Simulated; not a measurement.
Computed with an electronic-structure code on PBE0-D4/def2-TZVP structures; ΔE is electronic, products minus reactants. CBS: MP2 limit from def2 TZ/QZ plus the TZ coupled-cluster correction, frozen cores. DFT in def2-TZVPP. B3LYP here is the variant with VWN-RPA as its local correlation; programs differ in this. HSE06 is defined as in plane-wave codes. Scalar relativity is left out up to krypton. One conformer a species, not always the lowest.

`[NH2][Zn][N]1C[SiH2]1` + `BO[SiH3]` → `[NH2][Zn][O][SiH3]` + `BN1C[SiH2]1`  (redistribution)

| level | ΔE (kJ/mol) | difference from CCSD(T)/CBS |
| --- | --- | --- |
| revPBE-D4 | -32.3 | -0.6 |
| BLYP-D4 | -32.4 | -0.7 |
| r2SCAN-D4 | -33.4 | -1.7 |
| B97M-V | -35.3 | -3.6 |
| PBE0-D4 | -32.4 | -0.7 |
| B3LYP-D4 | -32.6 | -0.9 |
| r2SCANh-D4 | -33.2 | -1.5 |
| r2SCAN0-D4 | -32.9 | -1.2 |
| BHLYP-D4 | -33.0 | -1.3 |
| CAM-B3LYP-D4 | -32.8 | -1.1 |
| ωB97X-V | -32.0 | -0.3 |
| ωB97M-V | -31.6 | 0.1 |
| B2PLYP | -31.5 | 0.2 |
| PBE-QIDH | -30.9 | 0.8 |
| PBE | -32.9 | -1.2 |
| revPBE | -33.0 | -1.3 |
| BLYP | -33.3 | -1.6 |
| r2SCAN | -33.5 | -1.8 |
| PBE0 | -32.8 | -1.1 |
| B3LYP | -33.3 | -1.6 |
| r2SCANh | -33.4 | -1.7 |
| r2SCAN0 | -33.1 | -1.4 |
| HSE06 | -32.9 | -1.2 |
| BHLYP | -33.8 | -2.1 |
| CAM-B3LYP | -33.3 | -1.6 |
| LC-ωPBE | -32.0 | -0.3 |
| RPA@PBE/def2-TZVPP | -28.9 | 2.8 |
| HF/def2-SVP | -35.5 | -3.8 |
| MP2/def2-SVP | -34.2 | -2.5 |
| CCSD/def2-SVP | -35.5 | -3.8 |
| CCSD(T)/def2-SVP | -34.8 | -3.1 |
| HF/def2-TZVPP | -34.6 | -2.9 |
| MP2/def2-TZVPP | -27.4 | 4.3 |
| SCS-MP2/def2-TZVPP | -29.4 | 2.3 |
| CCSD/def2-TZVPP | -31.2 | 0.5 |
| CCSD(T)/def2-TZVPP | -30.0 | 1.7 |
| HF/def2-QZVPP | -35.6 | -3.9 |
| MP2/def2-QZVPP | -28.7 | 3.0 |
| HF/CBS(def2) | -35.7 | -4.0 |
| MP2/CBS(def2) | -29.0 | 2.7 |
| CCSD(T)/CBS | -31.7 | 0 |

Q: What do rigid-rotor, harmonic-oscillator terms from PBE0-D4/def2-TZVP frequencies (298.15 K, 1 bar) make of the CCSD(T)/CBS value? (Estimate.)

A: Computed: ΔZPE = +1.1 kJ/mol, ΔH = -31.1 kJ/mol, ΔS = 9 J/(mol·K), ΔG = -33.7 kJ/mol. Modes under 50 cm⁻¹ make the entropy rough.

Largest T1 diagnostic among the species: 0.015.

At CCSD(T), def2-SVP lies −3.1 kJ/mol from the extrapolated value and def2-TZVPP +1.7 kJ/mol. Leaving LDA and LC-ωPBE aside and taking each functional with its dispersion term where it has one, the values spread over 4.3 kJ/mol, from B97M-V to PBE-QIDH. In def2-TZVPP, CCSD(T) changes the Hartree–Fock value by +4.5 kJ/mol (the triples alone add +1.1 kJ/mol) and MP2 by +7.2 kJ/mol.

CCSD(T)/CBS has its own doubt, a few kJ/mol, so smaller differences from it don't rank the levels.

Wall times of runs on species here (8 to 11 atoms): CCSD(T)/def2-SVP single point (2 runs), 0.6 to 3 s each; LC-wPBE/def2-TZVPP single point (4 runs), 0.95 to 2.8 s each; CAM-B3LYP-D4/def2-TZVPP single point (4 runs), 1.1 to 3.9 s each; B3LYP-D4/def2-TZVPP single point (4 runs), 1.2 to 5.5 s each; wB97M-V/def2-TZVPP single point (4 runs), 3.7 to 13 s each; PBE0-D4/def2-TZVP vibrational analysis (4 runs), 25 s to 3.2 min each. They ran on 2 to 4 threads of various AMD EPYC, Arm Neoverse and Intel Xeon processors. The hosts were shared with other jobs. The program was a development build.
